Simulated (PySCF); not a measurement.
Two structures of CH₄F₂Si, singlet, reached by relaxing down either side of one saddle point (PBE0-D4/def2-TZVP). Energies are electronic, without zero-point energy. Computed with PySCF 2.14 with density fitting (its default auxiliary sets; JK sets also for MP2 and CCSD(T)) (basis: def2-TZVPP and def2-QZVPP); correlated methods freeze the cores. Extrapolation: Hartree–Fock as exp(−7.88 √X), correlation as X^−2.97. First:

```csv
atom,x (Å),y (Å),z (Å)
Si1,-1.2248,0.4185,-0.4796
C2,0.6224,0.7927,-0.3910
H3,-1.0135,-1.6540,1.0609
F4,-0.9969,-0.9257,1.6387
F5,-1.1267,-1.1642,-0.9380
H6,0.9532,1.0161,-1.4155
H7,1.2229,-0.0427,-0.0225
H8,0.8220,1.6821,0.2127
```

Second:

Si1  (-1.103, 1.861, 0.203)
C2  (0.930, -0.902, 0.155)
H3  (-0.030, -1.191, 0.583)
F4  (-2.163, 0.819, 0.803)
F5  (-1.234, 1.542, -1.362)
H6  (0.788, -0.561, -0.871)
H7  (1.597, -1.764, 0.156)
H8  (1.380, -0.108, 0.753)
(Å)

(1) Which bonds change from the first to the second?

(2) Give the saddle point's structure and its height above each. (Judge from chemistry; the value comes from the calculation.)

The search had been set up for a 1,1-elimination (forming C2–H3, breaking Si1–C2, Si1–H3); from that guess it ended on this step instead.

No T1 diagnostic of these runs exceeds 0.014. The restricted Hartree–Fock reference is unstable towards an unrestricted one at one or more of these structures.

## Answers

(1) CH₃FSi ([CH3][Si][F]) + HF → SiF₂ + CH₄; bonds formed: Si1–F4, C2–H3; bonds broken: Si1–C2, H3–F4.

(2) The calculation gives: 13.81 kcal/mol above the first and 58.90 kcal/mol above the second (CCSD(T) at an estimated basis limit (MP2 extrapolated from triple and quadruple zeta, plus CCSD(T) − MP2 in triple zeta)).
```xyz
8
angstrom
Si -0.7339 1.2317 -0.0547
C 0.7759 -0.1628 0.0734
H -0.5712 -0.5091 0.5855
F -1.5975 -0.2973 0.8781
F -1.2966 0.7542 -1.4955
H 1.2048 0.1108 -0.8962
H 0.7597 -1.2665 0.0411
H 1.4587 0.1389 0.8682
```

Labels in which every atom is bracketed show which atoms are joined, not bond orders.

For scale, one of the runs: CCSD(T)/def2-TZVPP, 191 basis functions, launched by `OMP_NUM_THREADS=4 python run.py`. The run took 4.5 min on 4 CPU threads of an Intel Xeon Platinum 8375C (shared host), with 2.4 GiB of host memory at its peak.
